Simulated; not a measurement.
An input meant for Sn(GeH3)H3 (SnGeH₆) (charge 0, singlet; atoms displaced at random, 0.08 Å in each coordinate).

```yaml
crystal:
  periodic: [false, false, false]
  atoms:
    - {symbol: Sn, position_ang: [-0.067254, 0.049343, -1.234806]}
    - {symbol: Ge, position_ang: [0.030684, -0.061311, 1.343558]}
    - {symbol: H, position_ang: [0.896863, 1.263812, 1.833570]}
    - {symbol: H, position_ang: [0.632412, -1.217029, 1.879952]}
    - {symbol: H, position_ang: [-1.633451, 0.305258, 1.957902]}
    - {symbol: H, position_ang: [-0.848199, 1.378500, -1.731836]}
    - {symbol: H, position_ang: [-0.848199, 1.378500, -2.031836]}
    - {symbol: H, position_ang: [-0.977210, -1.305105, -1.928527]}
basis:
  gaussian: {orbitals: def2-SVP, nuclear_model: gaussian}
hamiltonian: {xc: {name: B2GP-PLYP}}
scf: {omitted_lower_state_checks: [starts]}
output: {forces: true}
```

```sh
$ dft run in.yaml --threads 2 --pin off --events-out ev --progress --plain --max-ram 4352MiB
```

Output, abridged:

```
Functional definition: B2GP-PLYP
963 factors; integrals over basis functions are off by at most 8.7e-4 eV
mean field evaluation 1: about -62392.3376 eV, gradient 1.1e1 eV
mean field evaluation 2: about -62392.3571 eV, gradient 1.1e1 eV
mean field evaluation 4: about -62392.8509 eV, gradient 1.9e0 eV
mean field evaluation 8: about -62392.8629 eV, gradient 1.8e-1 eV
mean field evaluation 16: about -62392.8637 eV, gradient 5.0e-5 eV
mean field -62392.86366245 eV, -2292.8954481933 hartree, gradient 3.3e-6 eV, S^2 0.000000; 0 other end points of the search recorded, 0 dependent functions left out
13 core orbitals not correlated: weight in the atoms' cores, before any rotation towards them, 1.000 or more for the frozen orbitals, at most 0.000 for the correlated occupied ones
reference -62392.86378899 eV, -2292.8954528435 hartree; 17, 17 occupied and 58, 58 virtual orbitals, 963 factors
second order -11.42284155 eV of doubles, -0.00000000 eV of singles
Total energy: -62396.97601195 eV, -2293.0465742498 hartree
Atom 0 at    -0.067254     0.049343    -1.234806 Å, force     5.593269    -5.703661     0.343936 eV/Å
Atom 1 at     0.030684    -0.061311     1.343558 Å, force    -3.732146     4.836991     0.733728 eV/Å
Atom 2 at     0.896863     1.263812     1.833570 Å, force    -0.792698    -1.366203    -0.515275 eV/Å
Atom 3 at     0.632412    -1.217029     1.879952 Å, force     1.038662    -2.379820     0.959914 eV/Å
Atom 4 at    -1.633451     0.305258     1.957902 Å, force     2.425573    -0.733591    -0.376761 eV/Å
Atom 5 at    -0.848199     1.378500    -1.731836 Å, force    -2.656603     3.276336   119.821838 eV/Å
Atom 6 at    -0.848199     1.378500    -2.031836 Å, force    -1.263488     1.369958  -121.392008 eV/Å
Atom 7 at    -0.977210    -1.305105    -1.928527 Å, force    -0.612569     0.699991     0.424628 eV/Å
Dipole moment:    -0.305696     0.229065    -0.154648 e Å
Checks for a lower state left out: starts
```

(1) What is wrong with this run?

Results:

(1) One atom was put on top of another. The run converged. The result belongs to that input, not to the species as meant.

Timing: the run behind this (8 atoms in its input) took 12 s (wall time) on 2 threads of Intel Xeon at 2.5 GHz. The host was shared with other jobs. The program was a development build.
